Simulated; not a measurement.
Spin states of TaC, started linear. Each multiplicity (2, 4, 6) was relaxed separately from this start (or a copy with other small noise):

```xyz
2

Ta    -0.0144    -0.0247    -1.2187
C      0.0144     0.0247     1.2187
```

Charge 0. Energies are electronic, without zero-point terms. Only these multiplicities were tried. The multiplicity alone is fixed; the spatial state is the one that the search reached.

Results with B3LYP (VWN5)/def2-TZVP with def2 ECPs (unrestricted):

```
state    ΔE (kcal/mol)  <S²>  point group     bonding  Hessian
-------  -------------  ----  -----------  ----------  -------
doublet            0.0  1.15          C∞v  same bonds  minimum
quartet            7.1  3.76          C∞v  same bonds  minimum
sextet            31.2  8.76          C∞v  same bonds  minimum
```

- doublet: Bonds (Å): Ta1–C2 1.757.
- quartet: Bond lengths (Å): Ta1–C2 1.777.
- sextet: Bond lengths (Å): Ta1–C2 2.007.

Spin–orbit coupling is left out, which matters for heavy atoms.
doublet: <S²> is 1.15 against 0.75 for a pure state, so the energy is that of a mixture of spin states.
